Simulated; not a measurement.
Reactions of `B[SiH](O)OC`.

Gas-phase electronic energies from the program, PBE0-D4/def2-TZVP geometries. CCSD(T)/CBS is the MP2 limit (def2-TZVPP, def2-QZVPP) plus CCSD(T) − MP2 in def2-TZVPP, frozen cores. This one scheme is used for every species. Functionals use def2-TZVPP. B3LYP here is the variant with VWN-RPA as its local correlation; programs differ in this. def2 core potentials past Kr. For Ge, Sn outer-core shells are correlated without core-valence functions, which leaves a few kJ/mol of doubt a bond. Scalar relativity is left out up to krypton. Each species was taken in one conformer, which may not be the lowest. Close contacts that the SMILES don't draw, and that count in the energies: Cl···B 2.10 Å in `[BH2][SnH2][CH2]Cl`.

```csv
reaction,ωB97X-V (kcal/mol),B3LYP-D4 (kcal/mol),CCSD(T)/CBS(def2) (kcal/mol)
`B[SiH](O)OC` + `[SiH3]C1C=N1` → `CO[SiH](O)[SiH3]` + `BC1C=N1`,-12.9,-14.5,-13.0
`B[SiH](O)OC` + `CO[SiH](C)Cl` → `CO[Si@H](O)C[Si@@H](Cl)OC` + BH₃,-10.2,-10.2,-10.7
`B[SiH](O)OC` + `CC[SiH](Cl)OC` → `CO[Si@H](O)C[Si@@H](Cl)OC` + `BC`,-24.5,-25.0,-24.9
`B[SiH](O)OC` → `BOC` + `O[SiH]`,30.1,25.5,27.9
`B[SiH](O)OC` + `C[SiH](S)C=O` → `B[SiH](O)C=O` + `CO[SiH](C)S`,-0.3,-0.7,-0.4
`B[SiH](O)OC` + `CC(=N)C=O` → `CO[SiH](O)C=O` + `BC(C)=N`,-2.9,-4.6,-4.2
`B[SiH](O)OC` + `O[SiH2]OCS` → `CO[SiH](O)O[SiH2]O` + `BCS`,-57.9,-58.3,-60.3
`B[SiH](O)OC` + `[CH3][SnH2][CH2]Cl` → `[BH2][SnH2][CH2]Cl` + `CO[SiH](C)O`,-11.0,-11.1,-12.1
`B[SiH](O)OC` + `[SiH3][AlH][SH]` → `CO[SiH](O)S` + `[BH2][AlH][SiH3]`,13.1,13.3,13.2
`B[SiH](O)OC` + `F[SiH](S)[GeH3]` → `B[SiH](F)OC` + `O[SiH](S)[GeH3]`,0.5,0.5,0.3
```

Largest T1 diagnostic: 0.016, for `O[SiH]`.

Wall-clock times of runs on species here (4 to 20 atoms): PBE0-D4/def2-TZVPP single point (29 runs), 0.3 to 38 s each on 2 to 4 threads, plus one NVIDIA H100 GPU for 5 of the runs; PBE0-D4/def2-TZVP vibrational analysis (15 runs), 3.5 s to 4.1 min each on 2 to 4 threads. They ran on various AMD EPYC, Arm Neoverse and Intel Xeon processors (where recorded). Some hosts and some GPUs were shared with other jobs. The program was a development build.
